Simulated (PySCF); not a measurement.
Molecule: `C=N[SiH2]C#N`, C$_{2}$H$_{4}$N$_{2}$Si.

Numbering as in the mapped SMILES `[CH2:1]=[N:2][SiH2:3][C:4]#[N:5]` (H(Xn): hydrogen on atom n). Ha(C1) is cis to Si3; Hb(C1) is trans to Si3.

Spin–spin couplings on one PBE0-D3(BJ)/def2-SVP geometry, PySCF 2.14.0 with density-fitted response routines, gas phase, non-relativistic, equivalent pairs averaged; isotopes 29Si, 1H, 13C, 15N; basis pcJ-1.

Question: How do the couplings (Hz) change with the functional? Times are CPU seconds on shared hosts with different chips, so compare them loosely.

Answer: 
```tsv
functional	functions	1J(Si3,H(Si3))	1J(C1,Hb(C1))	1J(C1,Ha(C1))	1J(Si3,C4)	1J(N2,Si3)	1J(C4,N5)	2J(Hb(C1),Ha(C1))	core-s
LDA	179	-203.0	148.1	129.7	-62.2	-15.1	-4.4	17.4	12
PBE	179	-223.8	173.9	152.3	-70.2	-12.8	-7.0	22.3	20
KT2	179	-255.5	188.4	161.9	-64.8	-14.8	-1.5	27.5	22
B3LYP	179	-251.9	189.9	168.1	-84.3	-7.0	-14.6	23.7	17
PBE0	179	-234.6	179.7	158.7	-82.8	-5.8	-13.5	21.0	26
B97-2	179	-244.0	173.9	154.0	-95.1	-2.3	-13.3	19.9	26
BHandHLYP	179	-267.4	203.7	181.8	-99.6	2.3	-25.9	22.7	29
CAM-B3LYP	179	-249.2	187.4	166.1	-85.8	-4.0	-16.5	22.7	36
``` Left out for a near triplet instability: HF/pcJ-1.

Hardware used for the timed runs behind this: one thread of Arm Neoverse V1 (where recorded). Some machines were shared with other jobs.
